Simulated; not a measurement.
Species: BPH$_{3}$, charge -1, multiplicity 1. 
Structure (B3LYP-D3(BJ)/def2-TZVP minimum search):
SMILES: [BH-]P
```xyz
5

B     -0.4366    -0.7697    -1.1062
H      0.3490    -1.7016    -1.1904
P      0.1375     0.3107     0.2871
H     -0.9201     1.0489     0.8672
H      0.6912    -0.1591     1.5470
```
Charge -1, spin multiplicity 1.

Basis-set convergence of Hartree-Fock and CCSD(T) correlation energies (hartree) with the program. Correlated levels leave the core frozen; radicals and triplets are spin-unrestricted; no spin-orbit term is included. No relativistic terms.

| basis | functions | E(HF) | E(corr, CCSD(T)) |
|---|---|---|---|
| aug-cc-pV(D+d)Z | 82 | -367.07420 | -0.28819 |
| aug-cc-pV(T+d)Z | 170 | ___ | ___ |

Task: Fill in the missing entries.

Result: 
- aug-cc-pV(T+d)Z, E(HF): -367.09064
- aug-cc-pV(T+d)Z, E(corr, CCSD(T)): -0.33532
